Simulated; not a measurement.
Values are calculated unless marked as measured or tabulated.
Species: Pu2+. Configuration: [Rn] 5f6.

Code: a radial shooting solver on a logarithmic mesh with Libxc functionals. Model: scalar-relativistic Kohn-Sham, AM05, spin-unpolarised, spherical densities, finite nucleus; Fermi nuclear charge, rms radius 5.8948 fm.

Energy parts (hartree):
part                       energy
total                 -29534.7011
kinetic                34991.1936
electron-nucleus      -74976.5571
Hartree                10927.3128
exchange-correlation    -476.6504

Orbitals (lengths in bohr, moments of r in powers of bohr):
| orbital | occ. | eigenvalue (hartree) | <r^2> |
|---|---|---|---|
| 1s | 2 | -4487.233 | 0.0002467 |
| 2s | 2 | -846.4633 | 0.003673 |
| 2p | 6 | -698.7189 | 0.003318 |
| 3s | 2 | -215.5257 | 0.02353 |
| 3p | 6 | -174.7075 | 0.02541 |
| 3d | 10 | -140.2957 | 0.02119 |
| 4s | 2 | -55.88864 | 0.1081 |
| 4p | 6 | -42.55646 | 0.1268 |
| 4d | 10 | -29.49857 | 0.1379 |
| 4f | 14 | -15.79583 | 0.1354 |
| 5s | 2 | -12.85413 | 0.4568 |
| 5p | 6 | -8.67400 | 0.5833 |
| 5d | 10 | -4.37718 | 0.8088 |
| 5f | 6 | -0.55942 | 2.376 |
| 6s | 2 | -2.29169 | 2.243 |
| 6p | 6 | -1.31426 | 3.487 |
| 6d | 0 | -0.47887 | 8.782 |
| 7s | 0 | -0.52748 | 13.54 |

The highest occupied level is 5f at -15.222 eV. For comparison, the ionisation energy in NIST's Atomic Spectra Database is 21.1 eV (semi-empirical). In exact Kohn-Sham theory the highest level is minus the ionisation energy, but local and semilocal functionals leave it too shallow, through self-interaction and a potential that decays too fast; potentials with the right tail come closer. The density falls to 0.001 e/bohr^3 at r = 3.73 bohr. Summed over all electrons, <r^2> = 56.86 bohr^2, which gives a Langevin (diamagnetic) susceptibility term of -45 x 10^-6 cm^3/mol. The electron density at the nucleus is 8.002e+06 e/bohr^3 (large components only).

Beside tabulated values, note that spin-unpolarised runs miss the spin-polarisation part of the exchange energy of open shells, and scalar-relativistic runs lack spin-orbit coupling.

Cost: the calculation behind this took 0.24 s on one thread of Arm Neoverse N1. The host was shared with other jobs, which can slow a run.
